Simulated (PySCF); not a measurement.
Unrelated species, one level of theory. Theory: PySCF, TDDFT PBE0/def2-SVPD, vertical, gas phase, core orbitals frozen in the response. Geometries: GFN2-xTB; one conformer of each isolated species. Triplets are in the Tamm–Dancoff approximation. Ions are computed without counter-ions or solvent.

Task: Rank by computed lowest singlet excitation energy, lowest first.
A. `CC(=S)[C@H]1C=C(C)C1`
B. `FC[S+](C)C`
C. `C=C=CCF`
D. `CS[C@@H]1CC[Si@H]1C#N`
E. `O=[P@H]1CC=C([SiH3])C1`
F. `Clc1pcc(o1)C=C`

Result: A (2.55 eV), F (4.35 eV), D (4.52 eV), E (5.84 eV), C (5.96 eV), B (8.16 eV).

```csv
SMILES,S1 (eV),gap (eV),first f ≥ 0.01 (nm),f (S1),α (au),S1 mainly
CC(=S)[C@H]1C=C(C)C1,2.55,4.30,279,0.000,104.1,H→L (100%)
C=Cc1cpc(Cl)o1,4.35,4.83,285,0.252,105.9,H→L (98%)
CS[C@@H]1CC[Si@H]1C#N,4.52,5.49,221,0.001,108.0,H→L (99%)
O=[P@H]1CC=C([SiH3])C1,5.84,7.05,212,0.012,96.8,H→L (93%)
C=C=CCF,5.96,7.85,172,0.000,52.7,H→L+1 (66%)
C[S+](C)CF,8.16,9.44,152,0.075,53.5,H→L (91%)
```

H and L stand for HOMO and LUMO.

- `CC(=S)[C@H]1C=C(C)C1`: S1 has the pattern of n→π* at C=S.
- `C=Cc1cpc(Cl)o1`: Löwdin shares by element: HOMO carbon 35% or more, phosphorus 16%, chlorine 13% (atoms not listed hold the other 36%); LUMO carbon 35% or more, phosphorus 13%, oxygen 12% (atoms not listed hold the other 40%).
- `CS[C@@H]1CC[Si@H]1C#N`: Löwdin shares by element: HOMO sulfur 69%, carbon 22% or more; LUMO carbon 30% or more, silicon 28%, nitrogen 20% (atoms not listed hold the other 23%).
- `O=[P@H]1CC=C([SiH3])C1`: Löwdin shares by element: HOMO oxygen 49%, carbon 19% or more, phosphorus 12% (atoms not listed hold the other 19%); LUMO carbon 67% or more, silicon 9% (atoms not listed hold the other 24%).
- `C=C=CCF`: Löwdin shares by element: HOMO carbon 84% (atoms not listed hold the other 16%); LUMO carbon 76% (atoms not listed hold the other 24%).
- `C[S+](C)CF`: Löwdin shares by element: HOMO sulfur 52%, carbon 18% or more, fluorine 12% (atoms not listed hold the other 19%); LUMO sulfur 50%, carbon 34% (atoms not listed hold the other 16%).

Cost: 6 timed runs behind this (TDDFT PBE0/def2-SVPD; inputs of 10 to 18 atoms) took 9.2 s to 1.7 min of wall time each (median 69 s), on one thread of various Arm Neoverse and Intel Xeon processors (where recorded). Some hosts were shared, so the times are rough.
